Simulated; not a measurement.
Reactions of C$_{2}$H$_{8}$FNSi (`CN([SiH3])CF`).

Calculated with an electronic-structure code (gas phase, PBE0-D4/def2-TZVP geometries, no zero-point term in ΔE). CCSD(T)/CBS is the MP2 limit (def2-TZVPP, def2-QZVPP) plus CCSD(T) − MP2 in def2-TZVPP, frozen cores. This one scheme is used for every species, atoms too. Functionals use def2-TZVPP. No spin–orbit coupling; open shells (•) take unrestricted orbitals. Spin–orbit coupling would lower the free atoms: a little for C, F, Si. Bonds to Br, Ga, Ge are less sure, by a few kJ/mol each and by 10 to 20 or more in all where they break to atoms, as the def2 sets lack core-valence functions. Scalar relativity is left out up to krypton. Each species was taken in one conformer, which may not be the lowest.

```json
{"reaction": "`CN([SiH3])CF` + `OB(Br)Br` → `COB(Br)Br` + `FCN[SiH3]`", "ωB97X-V (kJ/mol)": "19"}
{"reaction": "`CN([SiH3])CF` + `NBCN` → `NBC(N)[SiH3]` + `CNCF`", "ωB97X-V (kJ/mol)": "38"}
{"reaction": "`CN([SiH3])CF` → `C[SiH2]C(N)F`", "ωB97X-V (kJ/mol)": "-6"}
{"reaction": "`CN([SiH3])CF` + H₂ → `CN(C)[SiH3]` + H–F", "ωB97X-V (kJ/mol)": "-56"}
{"reaction": "`CN([SiH3])CF` + `[NH2][GeH2][OH]` → `[OH][GeH2][NH]CF` + `CN[SiH3]`", "ωB97X-V (kJ/mol)": "-5"}
{"reaction": "`CN([SiH3])CF` + `[OH][Al]([OH])[F]` → `[OH][Al]([F])[O][SiH3]` + `CNCF`", "ωB97X-V (kJ/mol)": "-67"}
{"reaction": "`CN([SiH3])CF` → 2 C• + F• + 8 H• + N• + Si•", "ωB97X-V (kJ/mol)": "4657"}
{"reaction": "`CN([SiH3])CF` + `OB(S)Cl` → `[SiH3]OB(S)Cl` + `CNCF`", "ωB97X-V (kJ/mol)": "-43"}
{"reaction": "`CN([SiH3])CF` → `C[SiH2]NCF`", "ωB97X-V (kJ/mol)": "-73"}
{"reaction": "`CN([SiH3])CF` + `[OH][GaH][F]` → `[F][GaH][O][SiH3]` + `CNCF`", "ωB97X-V (kJ/mol)": "-65"}
```

(1) Give the CCSD(T)/CBS values in the same order. (Best estimate.)

Largest T1 diagnostic: 0.015, for `[OH][GaH][F]`.

## Answers

(1) Computed: 20, 39, -7, -70, -2, -67, 4632, -44, -76, -63 kJ/mol.

Wall-clock times of runs on species here (2 to 13 atoms): CCSD(T)/def2-QZVPP single point (2 runs), 0.15 to 0.75 s each on 2 threads; PBE0-D4/def2-TZVP vibrational analysis (17 runs), 0.15 s to 3.1 min each on 2 to 4 threads, plus one NVIDIA H100 GPU for one of the runs. They ran on various AMD EPYC, Arm Neoverse and Intel Xeon processors (where recorded). Some hosts and some GPUs were shared, so the times are rough. The program was a development build.
